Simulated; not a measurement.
Results of a calculation; reference values are marked as such.
Initial-state core-level shifts of the dubnium ion Db+ when its valence configuration changes from [Rn] 5f14 6d2 7s2. Level of theory: scalar-relativistic Kohn-Sham, PBE, spin-unpolarised, spherical densities, point nucleus (a radial shooting solver on a logarithmic mesh with Libxc functionals). Shifts are changes of the shell-averaged eigenvalues in eV (positive: less bound).

valence,3p,4s,5p,5d
5f14 6d4,+2.746,+2.735,+2.755,+2.787
5f12 6d4 7s2,-15.674,-15.404,-14.261,-13.453
5f13 6d5,-4.639,-4.537,-4.015,-3.604
5f14 6d2 7s1 7p1,-1.934,-1.938,-1.936,-1.933
5f14 6d3 7s1,+1.456,+1.449,+1.458,+1.475
5f14 6d1 7s2 7p1,-3.591,-3.586,-3.589,-3.603
5f13 6d2 7s2 7p1,-11.439,-11.312,-10.793,-10.421
5f14 6d1.5 7s2 7p0.5,-1.779,-1.776,-1.778,-1.785
5f13 6d3 7s2,-7.723,-7.605,-7.091,-6.709

Run times: 10 timed runs behind this took 0.27 to 0.3 s of wall time each (median 0.29 s), on one thread (processor not recorded).
